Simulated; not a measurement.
# Molecular dynamics of H$_{7}$N$_{3}$Si

Input file:

```yaml
crystal:
  periodic: [false, false, false]
  atoms:
    - { symbol: Si, position_ang: [0.033418, -0.021339, 0.011466] }
    - { symbol: H, position_ang: [0.134122, -0.08575, 1.461965] }
    - { symbol: "N", position_ang: [1.675984, 0.307819, -0.648635] }
    - { symbol: H, position_ang: [2.315899, -0.443673, -0.249947] }
    - { symbol: H, position_ang: [1.664996, 0.046502, -1.681254] }
    - { symbol: "N", position_ang: [-1.104717, 1.309376, -0.411446] }
    - { symbol: H, position_ang: [-0.936117, 1.56075, -1.433007] }
    - { symbol: H, position_ang: [-0.740918, 2.181327, 0.079714] }
    - { symbol: "N", position_ang: [-0.588192, -1.606557, -0.576343] }
    - { symbol: H, position_ang: [-1.490803, -1.790304, -0.042207] }
    - { symbol: H, position_ang: [-0.957873, -1.458151, -1.564407] }
basis:
  gaussian: { orbitals: STO-3G }
hamiltonian:
  xc: pbe
  dispersion: d4
md:
  timestep: 0.5
  n_steps: 250
  ensemble: nvt_nose_hoover
  temperature: 700.0
  initial_velocities: maxwell_boltzmann
  seed: 725447
```

Launched with:

```bash
$ dft run input.yaml --threads 1 --pin off --max-ram 2048MiB --backend cpu --events-out ev --progress --plain --runs-dir out
```

It starts from a relaxed structure.

Output, in part (step lines, the closing report, with atoms numbered from 0):

```
md step     0: t =     0.00 fs  T =   700.0 K  F+E_penalty+E_count = -12301.51200757 eV  E_kin = 0.814338 eV  conserved = -12300.69766958 eV  (21 SCF iters)
[... lines left out ...]
Total energy: -12301.02377153 eV, -452.0542856703 hartree
Atom 0 at     0.046327    -0.013894    -0.011675 Å, force    -1.427845     0.795345    -0.927171 eV/Å
Atom 1 at     0.005386    -0.031648     1.372720 Å, force     0.306156    -0.070849     2.050400 eV/Å
Atom 2 at     1.723150     0.260640    -0.632400 Å, force    -2.263399     2.221473     0.317031 eV/Å
Atom 3 at     2.258135    -0.563805    -0.352511 Å, force     1.097545    -1.741713    -0.173506 eV/Å
Atom 4 at     1.539420     0.226495    -1.669739 Å, force     0.915303    -0.519037    -0.536557 eV/Å
Atom 5 at    -1.169088     1.375190    -0.397180 Å, force     0.538709    -1.980840     0.971348 eV/Å
Atom 6 at    -1.008852     1.659529    -1.380218 Å, force     0.204624     0.345022    -1.514959 eV/Å
Atom 7 at    -0.820052     2.235831     0.104430 Å, force     0.359316     0.233160     0.426178 eV/Å
Atom 8 at    -0.574379    -1.663156    -0.543585 Å, force     1.926029     1.062344     0.182448 eV/Å
Atom 9 at    -1.546535    -1.769682    -0.193804 Å, force    -1.223806     0.107735     0.602566 eV/Å
Atom 10 at    -0.750728    -1.425916    -1.544291 Å, force    -0.432632    -0.452640    -1.397779 eV/Å
Dipole moment:     0.022481     0.057275    -0.318432 e Å
```

The steps, from the saved trajectory:

```
time (fs)  T (K)  potential energy less start (eV)  conserved less start (meV/atom)
        0    700                             0.000                             0.00
        4    362                             0.398                             0.38
        8    123                             0.678                             0.57
       12    256                             0.523                             0.45
       16    514                             0.223                             0.18
       20    529                             0.208                             0.10
       24    304                             0.476                             0.33
       28    216                             0.583                             0.45
       32    230                             0.571                             0.49
       36    379                             0.402                             0.37
       40    468                             0.304                             0.21
       44    379                             0.416                             0.22
       48    226                             0.601                             0.41
       52    324                             0.496                             0.49
       56    515                             0.285                             0.38
       60    451                             0.373                             0.28
       64    382                             0.462                             0.18
       68    338                             0.525                             0.35
       72    389                             0.480                             0.51
       76    345                             0.548                             0.52
       80    285                             0.628                             0.44
       84    525                             0.359                             0.13
       88    537                             0.364                             0.26
       92    418                             0.524                             0.52
       96    259                             0.726                             0.65
      100    362                             0.619                             0.55
      104    611                             0.342                             0.18
      108    608                             0.365                             0.21
      112    437                             0.587                             0.53
      116    352                             0.701                             0.60
      120    346                             0.721                             0.58
      124    588                             0.450                             0.30
```

The run went to its last step. The conserved energy stayed within 0.72 meV per atom of its start (net change 0.44 meV per atom), so the integration is sound. The mean temperature of the second half is 40 % below the set value. A run of 0.12 ps of so small a system gives no equilibrium averages. Limits of this set-up: minimal basis.

The same pairs are bonded in the first frame and the last. Pairs count as bonded within 1.25 times the sum of covalent radii (0.12 Å more for H–H).

Last frame:

```xyz
11
Properties=species:S:1:pos:R:3
Si 0.046 -0.014 -0.012
H 0.005 -0.032 1.373
N 1.723 0.261 -0.632
H 2.258 -0.564 -0.352
H 1.539 0.227 -1.670
N -1.169 1.375 -0.397
H -1.009 1.659 -1.380
H -0.820 2.236 0.104
N -0.574 -1.663 -0.544
H -1.546 -1.770 -0.194
H -0.751 -1.426 -1.544
```

Run time: 2.9 min on 1 thread of AMD EPYC 9R45 96-Core Processor (Zen 5), on a shared host, peak memory 0.11 GiB.
